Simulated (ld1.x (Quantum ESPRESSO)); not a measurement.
# Pseudopotential generation for Cr (Z = 24): RRKJ, PBE, scalar-relativistic.

Input for ld1.x (Quantum ESPRESSO) 7.5:

```
&input
   title='Cr', zed=24., rel=1, dft='PBE', iswitch=3,
   config='[Ar] 3d5 4s0 4p1',
   nld=3, rlderiv=1.55, eminld=-8.0, emaxld=5.0, deld=0.04
 /
 &inputp
   pseudotype=2, tm=.false., lloc=2,
   nlcc=.false.,
   file_pseudopw='Cr.UPF', file_wfcaegen='ae.wfc', file_wfcncgen='nc.wfc', file_beta='beta', file_chi='chi'
 /
3
3S  1  0   2.00   0.00  1.35  1.35  0.0
3P  2  1   6.00   0.00  1.40  1.40  0.0
3D  3  2   5.00   0.00  1.05  1.05  0.0
 &test
   configts(1)='3s2 3p6 3d5 4s0 4p1'
 /
```

Command:

```bash
ld1.x < Cr.in > Cr.out
```

The program printed (shortened: banner, matrices, multipoles, cross overlaps and the repeated all-electron block are left out):

```
Program LD1 v.7.5
     --------------------------- All-electron run ----------------------------

     Cr
     scalar relativistic calculation

     atomic number is 24.00
     dft =PBE   lsd =0 sic =0 latt =0  beta=0.20 tr2=1.0E-14
     Exchange-correlation= PBE
                           (   1   4   3   4   0   0   0)
     mesh =1183 r(mesh) =  99.18097 a.u. xmin = -7.00 dx = 0.01250
     1 Ry =  13.60569312 eV, c = 137.03599908

     n l     nl                  e(Ry)          e(Ha)          e(eV)
     1 0     1S 1( 2.00)      -432.3462      -216.1731     -5882.3696
     2 0     2S 1( 2.00)       -49.1281       -24.5640      -668.4213
     2 1     2P 1( 6.00)       -41.3050       -20.6525      -561.9833
     3 0     3S 1( 2.00)        -5.5408        -2.7704       -75.3868
     3 1     3P 1( 6.00)        -3.4438        -1.7219       -46.8555
     3 2     3D 1( 5.00)        -0.3139        -0.1569        -4.2708
     4 0     4S 1( 0.00)        -0.3637        -0.1819        -4.9487
     4 1     4P 1( 1.00)        -0.1269        -0.0635        -1.7268

     final scf error:  3.8E-15 reached in  31 iterations

     Etot =   -2100.829013 Ry,   -1050.414507 Ha,  -28583.234856 eV

     Ekin =    2122.096101 Ry,    1061.048050 Ha,   28872.588323 eV
     Encl =   -5011.176221 Ry,   -2505.588111 Ha,  -68180.525848 eV
     Eh   =     885.406081 Ry,     442.703040 Ha,   12046.563425 eV
     Exc  =     -97.154974 Ry,     -48.577487 Ha,   -1321.860756 eV

     normalization and overlap integrals

     s(1S/1S) =  1.000000  <r> =   0.0636  <r2> =    0.0054  r(max) =   0.0417
     s(2S/2S) =  1.000000  <r> =   0.2931  <r2> =    0.1015  r(max) =   0.2428
     s(2P/2P) =  1.000000  <r> =   0.2598  <r2> =    0.0831  r(max) =   0.1988
     s(3S/3S) =  1.000000  <r> =   0.9025  <r2> =    0.9413  r(max) =   0.7764
     s(3P/3P) =  1.000000  <r> =   0.9668  <r2> =    1.1050  r(max) =   0.7961
     s(3D/3D) =  1.000000  <r> =   1.4690  <r2> =    3.0518  r(max) =   0.8369
     s(4S/4S) =  1.000000  <r> =   3.3457  <r2> =   13.0371  r(max) =   2.6763
     s(4P/4P) =  1.000000  <r> =   4.8932  <r2> =   28.4813  r(max) =   3.7979

     ------------------------ End of All-electron run ------------------------

     --------------------- Generating NC pseudopotential ---------------------

      Generating local pot.: lloc=2, matching radius rcloc =   1.0500

      Wfc   3S  rcut= 1.346  Estimated cut-off energy=       72.98 Ry
      This function has    0 nodes for 0 < r <    1.346

      Wfc   3P  rcut= 1.415  Estimated cut-off energy=       90.63 Ry
      This function has    0 nodes for 0 < r <    1.415

     ------------------- End of pseudopotential generation -------------------

     Computing logarithmic derivative in   1.55382
     Computing logarithmic derivative in   1.55382
     Computing the partial wave expansion
     R is outside the sphere for l=    0 j= 0.00
     R is outside the sphere for l=    1 j= 0.00
       no projector for channel:   2

     ---------------------- Testing the pseudopotential ----------------------

     Cr
     scalar relativistic calculation

     atomic number is 24.00   valence charge is 14.00
     dft =PBE   lsd =0 sic =0 latt =0  beta=0.20 tr2=1.0E-14
     mesh =1183 r(mesh) =  99.18097 xmin = -7.00 dx = 0.01250

     n l     nl             e AE (Ry)        e PS (Ry)    De AE-PS (Ry)
     1 0     3S   1( 2.00)       -5.54083       -5.54083       -0.00000
     2 1     3P   1( 6.00)       -3.44382       -3.44382        0.00000
     3 2     3D   1( 5.00)       -0.31390       -0.31387       -0.00002
     2 0     4S   1( 0.00)       -0.36372       -0.41982        0.05610  !
     3 1     4P   1( 1.00)       -0.12692       -0.12697        0.00005

     eps = 5.4E-16  iter = 19

     Etot =   -2100.829013 Ry,   -1050.414507 Ha,  -28583.234856 eV
     Etotps =  -172.969682 Ry,     -86.484841 Ha,   -2353.372418 eV

     Ekin =      86.735431 Ry,      43.367716 Ha,    1180.095661 eV
     Encl =    -421.771747 Ry,    -210.885873 Ha,   -5738.496953 eV
     Ehrt =     145.435754 Ry,      72.717877 Ha,    1978.754232 eV
     Ecxc =     -19.649704 Ry,      -9.824852 Ha,    -267.347848 eV
     Epseu=      36.280584 Ry,      18.140292 Ha,     493.622489 eV

     ---------------------- End of pseudopotential test ----------------------
```

Generation and configuration tests took about 1.7 s on one core of a shared server CPU.

Transferability test of the new file with ld1.x, input:

```
&input
   title='Cr', zed=24., rel=1, dft='PBE', iswitch=2,
   config='[Ar] 3d5 4s0 4p1'
 /
 &test
   file_pseudo='Cr.UPF', nconf=8,
   configts(1)='3s2 3p6 3d5 4s0 4p1',
   configts(2)='3s2 3p6 3d5 4s1 4p0',
   configts(3)='3s2 3p6 3d5 4s0 4p0',
   configts(4)='3s2 3p6 3d4 4s0 4p0',
   configts(5)='3s2 3p6 3d5 4s0.5 4p0',
   configts(6)='3s2 3p6 3d5.5 4s0.5 4p0',
   configts(7)='3s2 3p6 3d4 4s1 4p1',
   configts(8)='3s2 3p6 3d6 4s0 4p0'
 /
```

```bash
ld1.x < Cr.test.in > Cr.test.out
```

Pseudopotential blocks of its output, shortened (energy terms left out):

```
     ---------------------- Testing the pseudopotential ----------------------

     n l     nl             e AE (Ry)        e PS (Ry)    De AE-PS (Ry)
     1 0     3S   1( 2.00)       -5.54083       -5.54083       -0.00000
     2 1     3P   1( 6.00)       -3.44382       -3.44382        0.00000
     3 2     3D   1( 5.00)       -0.31390       -0.31387       -0.00002
     2 0     4S   1( 0.00)       -0.36372       -0.41982        0.05610  !
     3 1     4P   1( 1.00)       -0.12692       -0.12697        0.00005

     eps = 3.3E-15  iter = 27

     Etot =   -2100.829013 Ry,   -1050.414507 Ha,  -28583.234856 eV
     Etotps =  -172.969682 Ry,     -86.484841 Ha,   -2353.372408 eV

     ---------------------- End of pseudopotential test ----------------------

          ---------------------- Testing the pseudopotential ----------------------

     n l     nl             e AE (Ry)        e PS (Ry)    De AE-PS (Ry)
     1 0     3S   1( 2.00)       -5.43824       -5.39568       -0.04256  !
     2 1     3P   1( 6.00)       -3.33999       -3.29560       -0.04439  !
     3 2     3D   1( 5.00)       -0.21409       -0.17734       -0.03675  !
     2 0     4S   1( 1.00)       -0.29450       -0.33901        0.04450  !
     3 1     4P   1( 0.00)       -0.07265       -0.06240       -0.01025  !

     eps = 9.3E-15  iter = 28

     Etot =   -2101.058399 Ry,   -1050.529200 Ha,  -28586.355814 eV
     Etotps =  -173.255555 Ry,     -86.627777 Ha,   -2357.261908 eV
     dEtot_ae =      -0.229386 Ry
     dEtot_ps =      -0.285873 Ry,   Delta E=       0.056487 Ry

     ---------------------- End of pseudopotential test ----------------------

          ---------------------- Testing the pseudopotential ----------------------

     n l     nl             e AE (Ry)        e PS (Ry)    De AE-PS (Ry)
     1 0     3S   1( 2.00)       -5.95220       -5.95192       -0.00027
     2 1     3P   1( 6.00)       -3.85684       -3.85671       -0.00013
     3 2     3D   1( 5.00)       -0.72577       -0.72585        0.00008
     2 0     4S   1( 0.00)       -0.73147       -0.79957        0.06811  !
     3 1     4P   1( 0.00)       -0.44104       -0.44114        0.00010

     eps = 6.2E-15  iter = 30

     Etot =   -2100.551196 Ry,   -1050.275598 Ha,  -28579.454958 eV
     Etotps =  -172.691754 Ry,     -86.345877 Ha,   -2349.591013 eV
     dEtot_ae =       0.277817 Ry
     dEtot_ps =       0.277927 Ry,   Delta E=      -0.000110 Ry

     ---------------------- End of pseudopotential test ----------------------

          ---------------------- Testing the pseudopotential ----------------------

     n l     nl             e AE (Ry)        e PS (Ry)    De AE-PS (Ry)
     1 0     3S   1( 2.00)       -6.99316       -6.99456        0.00139
     2 1     3P   1( 6.00)       -4.88474       -4.88551        0.00076
     3 2     3D   1( 4.00)       -1.67988       -1.67994        0.00006
     2 0     4S   1( 0.00)       -1.37009       -1.51342        0.14332  !
     3 1     4P   1( 0.00)       -0.98872       -0.98917        0.00045

     eps = 5.5E-15  iter = 21

     Etot =   -2099.371357 Ry,   -1049.685678 Ha,  -28563.402430 eV
     Etotps =  -171.511804 Ry,     -85.755902 Ha,   -2333.536973 eV
     dEtot_ae =       1.457656 Ry
     dEtot_ps =       1.457878 Ry,   Delta E=      -0.000221 Ry

     ---------------------- End of pseudopotential test ----------------------

          ---------------------- Testing the pseudopotential ----------------------

     n l     nl             e AE (Ry)        e PS (Ry)    De AE-PS (Ry)
     1 0     3S   1( 2.00)       -5.67991       -5.65574       -0.02417  !
     2 1     3P   1( 6.00)       -3.58319       -3.55764       -0.02555  !
     3 2     3D   1( 5.00)       -0.45608       -0.43485       -0.02123  !
     2 0     4S   1( 0.50)       -0.50443       -0.56126        0.05682  !
     3 1     4P   1( 0.00)       -0.24687       -0.23982       -0.00705  !

     eps = 8.8E-15  iter = 23

     Etot =   -2100.859459 Ry,   -1050.429729 Ha,  -28583.649091 eV
     Etotps =  -173.031255 Ry,     -86.515627 Ha,   -2354.210152 eV
     dEtot_ae =      -0.030446 Ry
     dEtot_ps =      -0.061573 Ry,   Delta E=       0.031127 Ry

     ---------------------- End of pseudopotential test ----------------------

          ---------------------- Testing the pseudopotential ----------------------

     n l     nl             e AE (Ry)        e PS (Ry)    De AE-PS (Ry)
     1 0     3S   1( 2.00)       -5.34104       -5.32822       -0.01282  !
     2 1     3P   1( 6.00)       -3.24635       -3.23215       -0.01420  !
     3 2     3D   1( 5.50)       -0.14274       -0.13123       -0.01151  !
     2 0     4S   1( 0.50)       -0.27284       -0.31566        0.04282  !
     3 1     4P   1( 0.00)       -0.06427       -0.06091       -0.00336

     eps = 7.6E-15  iter = 29

     Etot =   -2101.005039 Ry,   -1050.502520 Ha,  -28585.629816 eV
     Etotps =  -173.168740 Ry,     -86.584370 Ha,   -2356.080736 eV
     dEtot_ae =      -0.176026 Ry
     dEtot_ps =      -0.199058 Ry,   Delta E=       0.023032 Ry

     ---------------------- End of pseudopotential test ----------------------

          ---------------------- Testing the pseudopotential ----------------------

     n l     nl             e AE (Ry)        e PS (Ry)    De AE-PS (Ry)
     1 0     3S   1( 2.00)       -5.84193       -5.75099       -0.09094  !
     2 1     3P   1( 6.00)       -3.73309       -3.64318       -0.08991  !
     3 2     3D   1( 4.00)       -0.54691       -0.47080       -0.07611  !
     2 0     4S   1( 1.00)       -0.42770       -0.50451        0.07681  !
     3 1     4P   1( 1.00)       -0.15520       -0.14154       -0.01366  !

     eps = 3.9E-15  iter = 24

     Etot =   -2100.800717 Ry,   -1050.400359 Ha,  -28582.849872 eV
     Etotps =  -173.040709 Ry,     -86.520354 Ha,   -2354.338780 eV
     dEtot_ae =       0.028296 Ry
     dEtot_ps =      -0.071027 Ry,   Delta E=       0.099323 Ry

     ---------------------- End of pseudopotential test ----------------------

          ---------------------- Testing the pseudopotential ----------------------

     n l     nl             e AE (Ry)        e PS (Ry)    De AE-PS (Ry)
     1 0     3S   1( 2.00)       -5.27528       -5.27571        0.00043
     2 1     3P   1( 6.00)       -3.18328       -3.18366        0.00039
     3 2     3D   1( 6.00)       -0.09794       -0.09867        0.00073
     2 0     4S   1( 0.00)       -0.26129       -0.30166        0.04036  !
     3 1     4P   1( 0.00)       -0.06238       -0.06296        0.00058

     eps = 5.3E-15  iter = 26

     Etot =   -2100.931120 Ry,   -1050.465560 Ha,  -28584.624093 eV
     Etotps =  -173.071769 Ry,     -86.535884 Ha,   -2354.761375 eV
     dEtot_ae =      -0.102107 Ry
     dEtot_ps =      -0.102087 Ry,   Delta E=      -0.000020 Ry

     ---------------------- End of pseudopotential test ----------------------
```
